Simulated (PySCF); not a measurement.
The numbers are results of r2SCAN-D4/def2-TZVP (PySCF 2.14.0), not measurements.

```python
import json, numpy as np
from pyscf import gto, dft
from fastk import lowrank_exchange
atoms = """
O      0.143364     2.038799     0.583857
Si     0.326836     0.491734     0.034616
Si     1.817675    -0.929876     0.791404
Si    -1.750895    -0.280204    -0.690501
H      0.931848     2.471390     0.928802
H      1.929293    -2.054798    -0.178080
H      3.161655    -0.367229     1.108444
H     -2.783671    -0.167850     0.372435
H     -2.199455     0.500806    -1.872769
H     -1.576652    -1.702772    -1.078211
"""
def scf(charge, spin, dm0=None):
    mol = gto.M(atom=atoms, basis='def2-tzvp', ecp={}, charge=charge, spin=spin, verbose=4, max_memory=3780)
    mf = dft.KS(mol, xc='r2scan').density_fit(auxbasis="def2-universal-jkfit")
    mf.disp = 'd4'
    mf.grids.level = 4
    mf.conv_tol = 1e-8
    mf.max_cycle = 60
    mf.kernel(dm0)
    if not mf.converged:
        mf = mf.newton().run(mf.mo_coeff, mf.mo_occ).undo_soscf()
    return mf
mf = scf(0, 0)
lowrank_exchange(mf)  # same exchange matrices as the stock routine, built faster for response steps
e, occ = np.ravel(mf.mo_energy), np.ravel(mf.mo_occ)
ev = 27.211386245988
occupied, empty = np.sort(e[occ > 0]) * ev, np.sort(e[occ == 0]) * ev
print("highest occupied levels (eV):", np.round(occupied[-6:], 3))
print("lowest empty levels (eV):", np.round(empty[:6], 3))
res = dict(converged=bool(mf.converged), energy=mf.e_tot, dispersion=float(mf.get_dispersion()) if mf.do_disp() else 0.0, nlc=bool(mf.do_nlc()), nao=mf.mol.nao, cycles=mf.cycles,
           occupied=occupied[-8:].tolist(), empty=empty[:8].tolist(), dipole=mf.dip_moment().tolist(), s2=float(mf.spin_square()[0]),
           mulliken=mf.mulliken_pop(verbose=3)[1].tolist(), meta_lowdin=mf.mulliken_meta(verbose=3)[1].tolist())
mf.grids = dft.gen_grid.Grids(mf.mol).set(level=2).build()  # coarser grid for the response steps
for singlet, n in ((True, 6), (False, 3)):
    td = mf.TDA(); td.singlet = singlet; td.nstates = n; td.conv_tol = 1e-4; td.kernel(); td.analyze(verbose=3)
    res["singlets" if singlet else "triplets"] = dict(e=(td.e * ev).tolist(), converged=np.ravel(td.converged).tolist(), f=td.oscillator_strength().tolist() if singlet else None)
dm = mf.make_rdm1()
res["vertical"] = []
for charge, spin in [(1, 1)]:
    ion = scf(charge, spin, np.array([dm / 2, dm / 2]) if dm.ndim == 2 else dm.sum(0))
    res["vertical"].append(dict(charge=charge, spin=spin, energy=ion.e_tot, converged=bool(ion.converged), s2=float(ion.spin_square()[0]), homo=float(np.ravel(ion.mo_energy)[np.ravel(ion.mo_occ) > 0].max() * ev)))
json.dump(res, open("result.json", "w"))
```

Output (fastk is a local helper that only speeds up exchange builds; the second block of atomic charges is the meta-Löwdin one):

```
nuclear repulsion = 253.456889868743
number of shells = 74
number of NR pGTOs = 283
number of NR cGTOs = 178
basis = def2-tzvp
ecp = {}

******** <class 'pyscf.df.df_jk.DFRKS'> ********
method = DFRKS
initial guess = minao
damping factor = 0
level_shift factor = 0
DIIS = <class 'pyscf.scf.diis.CDIIS'>
diis_start_cycle = 1
diis_space = 8
diis_damp = 0
SCF conv_tol = 1e-08
SCF conv_tol_grad = None
SCF max_cycles = 60
direct_scf = False
XC library pyscf.dft.libxc version 7.1.2
    S. Lehtola, C. Steigemann, M. J. T. Oliveira, and M. A. L. Marques,  SoftwareX 7, 1–5 (2018)
XC functionals = r2scan
    J. W. Furness, A. D. Kaplan, J. Ning, J. P. Perdew, and J. Sun,  J. Phys. Chem. Lett. 11, 8208–8215 (2020)
    J. W. Furness, A. D. Kaplan, J. Ning, J. P. Perdew, and J. Sun,  J. Phys. Chem. Lett. 11, 9248–9248 (2020)
    J. W. Furness, A. D. Kaplan, J. Ning, J. P. Perdew, and J. Sun,  J. Phys. Chem. Lett. 11, 8208–8215 (2020)
    J. W. Furness, A. D. Kaplan, J. Ning, J. P. Perdew, and J. Sun,  J. Phys. Chem. Lett. 11, 9248–9248 (2020)
radial grids:
    Treutler-Ahlrichs [JCP 102, 346 (1995); DOI:10.1063/1.469408] (M4) radial grids

becke partition: Becke, JCP 88, 2547 (1988); DOI:10.1063/1.454033
grids dens level: 4
symmetrized grids: False
small_rho_cutoff = 0
Initial guess from minao.
tot grids = 209264
Calc dispersion correction with DFTD4.
Parameters: xc=r2scan, atm=True
init E= -947.230061019928
  HOMO = -0.220080193569018  LUMO = -0.12281040643449  gap/eV = 2.64685
cycle= 1 E= -947.130263855204  delta_E= 0.0998  |g|= 0.769  |ddm|= 2.43
  HOMO = -0.151956696337029  LUMO = -0.0735385800890059  gap/eV = 2.13387
cycle= 2 E= -946.40733333844  delta_E= 0.723  |g|= 1.93  |ddm|= 1.54
  HOMO = -0.176551552063628  LUMO = -0.0858952708304805  gap/eV = 2.46688
cycle= 3 E= -947.192505357506  delta_E= -0.785  |g|= 0.29  |ddm|= 1.48
  HOMO = -0.200489685439918  LUMO = -0.0929644781584513  gap/eV = 2.92591
cycle= 4 E= -947.192823096224  delta_E= -0.000318  |g|= 0.286  |ddm|= 0.766
  HOMO = -0.195900702542019  LUMO = -0.100927248544787  gap/eV = 2.58436
cycle= 5 E= -947.233668945545  delta_E= -0.0408  |g|= 0.0558  |ddm|= 0.421
  HOMO = -0.190626547072881  LUMO = -0.0973638040350347  gap/eV = 2.53781
cycle= 6 E= -947.234706275664  delta_E= -0.00104  |g|= 0.0187  |ddm|= 0.0713
  HOMO = -0.192289109086673  LUMO = -0.0987562107039743  gap/eV = 2.54516
cycle= 7 E= -947.234842482864  delta_E= -0.000136  |g|= 0.00345  |ddm|= 0.0235
  HOMO = -0.192088628423264  LUMO = -0.0986080178992323  gap/eV = 2.54374
cycle= 8 E= -947.234846191173  delta_E= -3.71e-06  |g|= 0.000884  |ddm|= 0.00392
  HOMO = -0.192179483485305  LUMO = -0.0986807456210393  gap/eV = 2.54423
cycle= 9 E= -947.234846436494  delta_E= -2.45e-07  |g|= 0.000289  |ddm|= 0.00118
  HOMO = -0.192169216964075  LUMO = -0.0986790842637031  gap/eV = 2.54400
cycle= 10 E= -947.234846468903  delta_E= -3.24e-08  |g|= 9.52e-05  |ddm|= 0.000399
  HOMO = -0.192173162220442  LUMO = -0.0986807493894209  gap/eV = 2.54406
cycle= 11 E= -947.234846472503  delta_E= -3.6e-09  |g|= 1.14e-05  |ddm|= 0.000119
  HOMO = -0.192171995412167  LUMO = -0.0986800551139608  gap/eV = 2.54405
Extra cycle  E= -947.234846472474  delta_E= 2.89e-11  |g|= 1.35e-05  |ddm|= 2.72e-05
converged SCF energy = -947.234846472474
highest occupied levels (eV): [-9.413 -9.029 -8.955 -8.745 -7.251 -5.229]
lowest empty levels (eV): [-2.685 -1.524 -0.319  0.467  0.562  0.699]
Calc dispersion correction with DFTD4.
Parameters: xc=r2scan, atm=True
Dipole moment(X, Y, Z, Debye):  0.32301,  1.10583,  0.06203
 ** Mulliken atomic charges  **
charge of    0O =     -0.50932
charge of    1Si =      0.32317
charge of    2Si =     -0.14206
charge of    3Si =      0.07955
charge of    4H =      0.33061
charge of    5H =     -0.00513
charge of    6H =     -0.01597
charge of    7H =     -0.01924
charge of    8H =     -0.02262
charge of    9H =     -0.01899
 ** Mulliken atomic charges  **
charge of    0O =     -0.70756
charge of    1Si =      0.49430
charge of    2Si =     -0.07535
charge of    3Si =      0.21617
charge of    4H =      0.36119
charge of    5H =     -0.04294
charge of    6H =     -0.05022
charge of    7H =     -0.06405
charge of    8H =     -0.06773
charge of    9H =     -0.06381
tot grids = 79224

******** <class 'pyscf.tdscf.rks.TDA'> for <class 'pyscf.df.df_jk.DFRKS'> ********
nstates = 6 singlet
deg_eia_thresh = 1.000e-03
wfnsym = None
conv_tol = 0.0001
eigh lindep = 1e-12
eigh level_shift = 0
eigh max_cycle = 100

Excitation energies (eV)
[3.75519193 4.18276781 4.73805576 5.05429847 5.71341856 5.81606886]

** Singlet excitation energies and oscillator strengths **
Excited State   1:      3.75519 eV    330.17 nm  f=0.0045
Excited State   2:      4.18277 eV    296.42 nm  f=0.4165
Excited State   3:      4.73806 eV    261.68 nm  f=0.0170
Excited State   4:      5.05430 eV    245.30 nm  f=0.0131
Excited State   5:      5.71342 eV    217.01 nm  f=0.0172
Excited State   6:      5.81607 eV    213.18 nm  f=0.0306

******** <class 'pyscf.tdscf.rks.TDA'> for <class 'pyscf.df.df_jk.DFRKS'> ********
nstates = 3 triplet
deg_eia_thresh = 1.000e-03
wfnsym = None
conv_tol = 0.0001
eigh lindep = 1e-12
eigh level_shift = 0
eigh max_cycle = 100

Excitation energies (eV)
[1.55073615 3.21611301 4.07412027]

** Triplet excitation energies and oscillator strengths **
Excited State   1:      1.55074 eV    799.52 nm  f=0.0000
Excited State   2:      3.21611 eV    385.51 nm  f=0.0000
Excited State   3:      4.07412 eV    304.32 nm  f=0.0000

nuclear repulsion = 253.456889868743
number of shells = 74
number of NR pGTOs = 283
number of NR cGTOs = 178
basis = def2-tzvp
ecp = {}

******** <class 'pyscf.df.df_jk.DFUKS'> ********
method = DFUKS
initial guess = minao
damping factor = 0
level_shift factor = 0
DIIS = <class 'pyscf.scf.diis.CDIIS'>
diis_start_cycle = 1
diis_space = 8
diis_damp = 0
SCF conv_tol = 1e-08
SCF conv_tol_grad = None
SCF max_cycles = 60
direct_scf = False
number electrons alpha = 28  beta = 27
XC library pyscf.dft.libxc version 7.1.2
    S. Lehtola, C. Steigemann, M. J. T. Oliveira, and M. A. L. Marques,  SoftwareX 7, 1–5 (2018)
XC functionals = r2scan
    J. W. Furness, A. D. Kaplan, J. Ning, J. P. Perdew, and J. Sun,  J. Phys. Chem. Lett. 11, 8208–8215 (2020)
    J. W. Furness, A. D. Kaplan, J. Ning, J. P. Perdew, and J. Sun,  J. Phys. Chem. Lett. 11, 9248–9248 (2020)
    J. W. Furness, A. D. Kaplan, J. Ning, J. P. Perdew, and J. Sun,  J. Phys. Chem. Lett. 11, 8208–8215 (2020)
    J. W. Furness, A. D. Kaplan, J. Ning, J. P. Perdew, and J. Sun,  J. Phys. Chem. Lett. 11, 9248–9248 (2020)
radial grids:
    Treutler-Ahlrichs [JCP 102, 346 (1995); DOI:10.1063/1.469408] (M4) radial grids

becke partition: Becke, JCP 88, 2547 (1988); DOI:10.1063/1.454033
grids dens level: 4
symmetrized grids: False
small_rho_cutoff = 0
tot grids = 209264
Calc dispersion correction with DFTD4.
Parameters: xc=r2scan, atm=True
init E= -947.234527668017
  alpha nocc = 28  HOMO = -0.192172826176744  LUMO = -0.0986805848304421
  beta  nocc = 27  HOMO = -0.266452914401548  LUMO = -0.192172826176773

WARN: HOMO -0.192172826176744 >= LUMO -0.192172826176773

cycle= 1 E= -946.923799003418  delta_E= 0.311  |g|= 0.164  |ddm|= 0.542
  alpha nocc = 28  HOMO = -0.472376877864296  LUMO = -0.317602151605236
  beta  nocc = 27  HOMO = -0.474571723215304  LUMO = -0.4265812441176
  HOMO = -0.472376877864  LUMO = -0.426581244118  gap/eV = 1.24616
cycle= 2 E= -946.918123109012  delta_E= 0.00568  |g|= 0.207  |ddm|= 0.542
  alpha nocc = 28  HOMO = -0.434401561066402  LUMO = -0.279332525557398
  beta  nocc = 27  HOMO = -0.464138410791329  LUMO = -0.374176598447931
  HOMO = -0.434401561066  LUMO = -0.374176598448  gap/eV = 1.63880
cycle= 3 E= -946.953328641993  delta_E= -0.0352  |g|= 0.0601  |ddm|= 0.258
  alpha nocc = 28  HOMO = -0.431244902348783  LUMO = -0.273820607738459
  beta  nocc = 27  HOMO = -0.459746232416404  LUMO = -0.367731593561572
  HOMO = -0.431244902349  LUMO = -0.367731593562  gap/eV = 1.72829
cycle= 4 E= -946.954366329142  delta_E= -0.00104  |g|= 0.0343  |ddm|= 0.0462
  alpha nocc = 28  HOMO = -0.430229400622551  LUMO = -0.270097204054108
  beta  nocc = 27  HOMO = -0.457474887668497  LUMO = -0.363369759883497
  HOMO = -0.430229400623  LUMO = -0.363369759883  gap/eV = 1.81934
cycle= 5 E= -946.954825905886  delta_E= -0.00046  |g|= 0.00956  |ddm|= 0.0261
  alpha nocc = 28  HOMO = -0.430775582425031  LUMO = -0.269653247905361
  beta  nocc = 27  HOMO = -0.457585729132638  LUMO = -0.362277312176317
  HOMO = -0.430775582425  LUMO = -0.362277312176  gap/eV = 1.86393
cycle= 6 E= -946.954881001511  delta_E= -5.51e-05  |g|= 0.00337  |ddm|= 0.0127
  alpha nocc = 28  HOMO = -0.430966467288864  LUMO = -0.269587923343894
  beta  nocc = 27  HOMO = -0.457961092912915  LUMO = -0.362159458356899
  HOMO = -0.430966467289  LUMO = -0.362159458357  gap/eV = 1.87233
cycle= 7 E= -946.954887555247  delta_E= -6.55e-06  |g|= 0.00164  |ddm|= 0.00557
  alpha nocc = 28  HOMO = -0.43110361073171  LUMO = -0.269606858669234
  beta  nocc = 27  HOMO = -0.45783683628295  LUMO = -0.362090684044404
  HOMO = -0.431103610732  LUMO = -0.362090684044  gap/eV = 1.87794
cycle= 8 E= -946.95488970631  delta_E= -2.15e-06  |g|= 0.000518  |ddm|= 0.0027
  alpha nocc = 28  HOMO = -0.431109853936672  LUMO = -0.269627048362204
  beta  nocc = 27  HOMO = -0.457900940444329  LUMO = -0.36208326679936
  HOMO = -0.431109853937  LUMO = -0.362083266799  gap/eV = 1.87831
cycle= 9 E= -946.954889967168  delta_E= -2.61e-07  |g|= 0.000159  |ddm|= 0.000841
  alpha nocc = 28  HOMO = -0.431103282622926  LUMO = -0.269618796746824
  beta  nocc = 27  HOMO = -0.45787509332079  LUMO = -0.362068938791552
  HOMO = -0.431103282623  LUMO = -0.362068938792  gap/eV = 1.87852
cycle= 10 E= -946.95488999223  delta_E= -2.51e-08  |g|= 6.62e-05  |ddm|= 0.000244
  alpha nocc = 28  HOMO = -0.43110726960049  LUMO = -0.269632044888938
  beta  nocc = 27  HOMO = -0.457882283489038  LUMO = -0.362075649554654
  HOMO = -0.4311072696  LUMO = -0.362075649555  gap/eV = 1.87845
cycle= 11 E= -946.954889997053  delta_E= -4.82e-09  |g|= 2.42e-05  |ddm|= 0.000113
  alpha nocc = 28  HOMO = -0.431106320372465  LUMO = -0.269632804089569
  beta  nocc = 27  HOMO = -0.457882177183062  LUMO = -0.3620768543704
  HOMO = -0.431106320372  LUMO = -0.36207685437  gap/eV = 1.87839
Extra cycle  E= -946.954889996777  delta_E= 2.76e-10  |g|= 3.86e-05  |ddm|= 6.12e-05
converged SCF energy = -946.954889996777  <S^2> = 0.76020908  2S+1 = 2.0101832
```

Cost: about 9 core-minutes (a rough figure).
